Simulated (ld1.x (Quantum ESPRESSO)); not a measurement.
# Ir ultrasoft: all-electron and pseudo phase curves

| Quantity | Value |
| --- | --- |
| Element | iridium |
| Generator | ld1.x (Quantum ESPRESSO) 7.5 |
| Type | ultrasoft |
| Functional | BLYP |
| Relativity | scalar-relativistic |
| Frozen core | [Kr] 4d10 4f14 |
| Valence charge | 17 |
| Reference configuration | 5s2 5p6 5d7 6s1.5 6p0 (charge +0.5) |
| Partial waves | 5s (bound): rcut 1.70, rcutus 1.95 bohr; 6s (bound): rcut 1.70, rcutus 1.95 bohr; 5p (bound): rcut 1.50, rcutus 1.80 bohr; 6p (bound, empty): rcut 1.50, rcutus 1.80 bohr; 5d (bound): rcut 1.50, rcutus 1.95 bohr; 5d channel at -0.1 Ry: rcut 1.50, rcutus 1.95 bohr |
| Local potential | all-electron potential smoothed inside 1.45 bohr (lloc = -1) |
| Core correction | Bessel-smoothed model core inside 1.10 bohr |
| Augmentation charge | PSQ, radius 1.20 bohr |

The phase is arctan(r·u′/u) with u = r·R(r), unwrapped; energies in Ry, scanned from -9 to 5 Ry. A pole is an energy at which the radial function vanishes at the test radius. The pseudo phase is shifted by a multiple of π to meet the all-electron one at the reference energy, and phase errors are pseudo minus all-electron; the curves can meet again beyond the range given. Levels narrower than the energy grid can be missing from the lists of poles.

```json
{"channel": "s", "radius (bohr)": "2.14", "reference energy (Ry)": "-0.72", "poles, all-electron": "-7.41, 4.27", "poles, pseudo": "-7.41, 4.30", "unbroken range about the reference energy with phases within 0.05 rad": "the whole range", "phase error 1 Ry above the reference energy (rad)": "+0.001"}
{"channel": "p", "radius (bohr)": "2.14", "reference energy (Ry)": "-0.30", "poles, all-electron": "-4.05", "poles, pseudo": "-4.05", "unbroken range about the reference energy with phases within 0.05 rad": "the whole range", "phase error 1 Ry above the reference energy (rad)": "-0.000"}
{"channel": "d", "radius (bohr)": "2.14", "reference energy (Ry)": "-0.81", "poles, all-electron": "0.27", "poles, pseudo": "0.27", "unbroken range about the reference energy with phases within 0.05 rad": "below 4.1", "phase error 1 Ry above the reference energy (rad)": "-0.000"}
```

The ghost test of this file was not conclusive. Its overlap operator is not positive definite in a basis up to 400 Ry (lowest eigenvalue p -0.06), so the file is unfit for use: the generalised eigenproblem breaks down once the basis is large enough, and its test numbers describe a broken file.

Phases in the p channel:

```csv
E (Ry),all-electron,pseudo
-9.00,1.395,1.395
-8.76,1.392,1.392
-8.52,1.388,1.388
-8.28,1.384,1.384
-8.04,1.380,1.380
-7.80,1.375,1.375
-7.56,1.370,1.370
-7.32,1.365,1.364
-7.08,1.358,1.358
-6.84,1.351,1.351
-6.60,1.343,1.343
-6.36,1.333,1.333
-6.12,1.321,1.321
-5.88,1.306,1.306
-5.64,1.286,1.286
-5.40,1.257,1.257
-5.16,1.210,1.210
-4.92,1.115,1.114
-4.68,0.808,0.808
-4.44,-0.799,-0.799
-4.20,-1.465,-1.465
-3.96,-1.610,-1.610
-3.72,-1.674,-1.674
-3.48,-1.712,-1.712
-3.24,-1.739,-1.739
-3.00,-1.761,-1.761
-2.76,-1.780,-1.780
-2.52,-1.799,-1.799
-2.28,-1.817,-1.817
-2.04,-1.835,-1.835
-1.80,-1.854,-1.854
-1.56,-1.875,-1.875
-1.32,-1.898,-1.898
-1.08,-1.925,-1.925
-0.84,-1.955,-1.955
-0.60,-1.991,-1.991
-0.36,-2.034,-2.034
-0.12,-2.087,-2.087
0.12,-2.155,-2.155
0.36,-2.242,-2.242
0.60,-2.359,-2.359
0.84,-2.518,-2.518
1.08,-2.733,-2.734
1.32,-3.013,-3.014
1.56,-3.329,-3.332
1.80,-3.629,-3.632
2.04,-3.871,-3.873
2.28,-4.051,-4.053
2.52,-4.183,-4.184
2.76,-4.280,-4.282
3.00,-4.354,-4.356
3.24,-4.412,-4.414
3.48,-4.459,-4.460
3.72,-4.497,-4.498
3.96,-4.528,-4.530
4.20,-4.555,-4.556
4.44,-4.578,-4.580
4.68,-4.598,-4.600
4.92,-4.616,-4.617
```

Time and hardware: the calculation behind this needed 1.2 s (wall time) on one thread (processor not recorded).
